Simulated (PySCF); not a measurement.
A PySCF script (with the pyscf-properties extension) for the NMR shieldings of `InChI=1S/CH9GeNOSi/c1-3-2-4-5/h3H,2H2,1,5H3`, on a PBE0-D3(BJ)/def2-SVP geometry:

```python
import basis_set_exchange as bse
import numpy as np
from pyscf import gto, dft
from pyscf.prop import nmr

atoms = """
C     1.732593   -0.350359    0.914295
N     1.303195   -0.239003   -0.459353
Ge    0.247453    1.087594   -1.097425
O    -1.459461    0.888341   -0.585280
Si   -2.232092   -0.363772    0.170836
H     1.055655   -0.948870    1.553642
H     2.739977   -0.795218    0.984469
H     1.798234    0.651833    1.366991
H     1.295454   -1.116284   -0.967755
H     0.708435    2.418161   -0.490889
H     0.259076    1.018516   -2.629680
H    -3.686620   -0.043625    0.246212
H    -2.061864   -1.652132   -0.576790
H    -1.711471   -0.574025    1.560087
"""
names = dict.fromkeys(["C", "N", "Ge", "O", "Si", "H"], "pcSseg-2")
basis = {el: gto.basis.parse(bse.get_basis(n, elements=[el], fmt="nwchem")) for el, n in names.items()}
mol = gto.M(atom=atoms, basis=basis, charge=0, verbose=0)
mf = dft.RKS(mol, xc="PBE")
mf.grids.level = 2
mf.grids.alignment = dft.numint.BLKSIZE   # the property module wants whole blocks of grid points
mf.conv_tol = 1e-9
mf.kernel()

calc = nmr.RKS(mf)   # GIAO
sigma = calc.kernel()   # uncoupled for a functional without exact exchange
for i, s in enumerate(sigma):   # ppm
    w = np.linalg.eigvalsh((s + s.T) / 2)
    print("%2d %-2s iso %8.1f  s11 %8.1f  s22 %8.1f  s33 %8.1f" % (i, mol.atom_pure_symbol(i), w.mean(), *w))
```

Question: What does it print?

Answer: 
```
 0 C  iso    141.8  s11    115.8  s22    128.1  s33    181.4
 1 N  iso    207.9  s11    173.6  s22    206.4  s33    243.6
 2 Ge iso   1285.0  s11   1181.3  s22   1300.1  s33   1373.5
 3 O  iso    270.5  s11    226.2  s22    244.8  s33    340.5
 4 Si iso    368.4  s11    309.2  s22    332.7  s33    463.3
 5 H  iso     27.8  s11     22.5  s22     26.6  s33     34.5
 6 H  iso     28.1  s11     23.0  s22     25.8  s33     35.3
 7 H  iso     28.4  s11     24.9  s22     26.5  s33     33.8
 8 H  iso     29.8  s11     22.2  s22     28.4  s33     38.8
 9 H  iso     25.8  s11     19.4  s22     21.5  s33     36.4
10 H  iso     25.7  s11     19.0  s22     21.2  s33     36.9
11 H  iso     25.9  s11     22.9  s22     23.9  s33     31.0
12 H  iso     25.7  s11     22.7  s22     23.9  s33     30.6
13 H  iso     25.9  s11     22.6  s22     24.6  s33     30.4
```

These numbers come from an equivalent density-fitted implementation of the same equations, which agrees with the script to about 0.01 ppm for H and up to a few tenths of a ppm for heavy atoms, so last digits may differ.

Question: Turn these shieldings into chemical shifts. Shifts are taken against calculated references (same method and geometry level): 13C (179.39 ppm) and 29Si (323.43 ppm) and 1H (31.18 ppm) vs TMS; 15N (261.04 ppm) vs NH3; GeMe4 for 73Ge (1269.89 ppm); 17O (327.88 ppm) vs H2O.

Answer: Averaging equivalent atoms: C 0: 37.6; N 1: 53.2; Ge 2: -15; O 3: 57.4; Si 4: -45.0; H 9/10: 5.44; H 11/12/13: 5.33; H 5/6/7: 3.07; H 8: 1.37 ppm. Experimental scales use liquid or dissolved standards, which lie at an offset from isolated NH3 (liquid NH3: subtract about 20 ppm) and H2O (liquid H2O: subtract about 36 ppm).

Relativistic effects, spin–orbit coupling among them, are left out; they matter for Ge and for the light atoms bonded to it.

Size and cost of the density-fitted run: 340 basis functions, 2.3 min wall time on 1 thread of an Arm Neoverse N1, shared host; peak memory 1.2 GiB.
